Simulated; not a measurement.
Geometry (Å), basis cc-pwCVTZ:
```xyz
3

B      0.00000     0.00000    -1.12600
Cl     0.00000     0.00000     0.46628
H      0.00000     0.00000    -2.29672
```

Output of a run of the program:

```
WARN dft: RAYON_NUM_THREADS=1 ignored (pool sized by the plan → 1); use --threads N
Functional definition: HF
integrals: 0.16 GiB planned
681 factors; integrals over basis functions are off by at most 1.2e-3 eV
mean field: 0.22 GiB planned
mean field evaluation 1: about -13182.2870 eV, gradient 2.3e1 eV
mean field evaluation 2: about -13182.2870 eV, gradient 2.3e1 eV
mean field evaluation 4: about -13183.7502 eV, gradient 1.9e0 eV
mean field evaluation 8: about -13183.7632 eV, gradient 1.1e-1 eV
mean field evaluation 16: about -13183.7626 eV, gradient 4.8e-1 eV
mean field -13183.76325557 eV, -484.4943633663 hartree, gradient 1.3e-6 eV, S^2 0.000000; 0 other end points of the search recorded, 0 dependent functions left out
1 core orbitals not correlated
reference -13183.76325557 eV, -484.4943633663 hartree; 10, 10 occupied and 105, 105 virtual orbitals, 681 factors
second order -15.79787488 eV of doubles, -0.00000000 eV of singles
coupled cluster: 0.40 GiB planned
cycle   1  -16.12319442 eV  change   -3.3e-1 eV  update   6.9e-2
cycle   2  -16.36241425 eV  change   -2.4e-1 eV  update   2.1e-2
cycle   3  -16.42396146 eV  change   -6.2e-2 eV  update   1.3e-2
cycle   4  -16.41072261 eV  change    1.3e-2 eV  update   3.5e-3
cycle   5  -16.41058275 eV  change    1.4e-4 eV  update   1.4e-3
cycle   6  -16.41107821 eV  change   -5.0e-4 eV  update   2.8e-4
cycle   7  -16.41094754 eV  change    1.3e-4 eV  update   5.7e-5
cycle   8  -16.41095747 eV  change   -9.9e-6 eV  update   1.7e-5
perturbative correction -0.44155479 eV, -0.0162268394 hartree
Total energy: -13200.61576783 eV, -485.1136817690 hartree
```

Task: Write an input that produces this run.

Result: One answer among several that fit: 
```yaml
crystal:
  periodic: [false, false, false]
  atoms:
    - {symbol: B, position_ang: [-0.00000000, -0.00000000, -1.12599825]}
    - {symbol: Cl, position_ang: [0.00000000, 0.00000000, 0.46627717]}
    - {symbol: H, position_ang: [-0.00000000, -0.00000000, -2.29672064]}
basis:
  gaussian:
    orbitals: cc-pwCVTZ.json
total_charge: 1
magnetization: {spin_polarized: false}
correlation: {method: ccsd_t, frozen_orbitals: {B: 0, Cl: 1, H: 0}}
``` A basis named .json is the Basis Set Exchange file of that set.

Keys are those of the program.
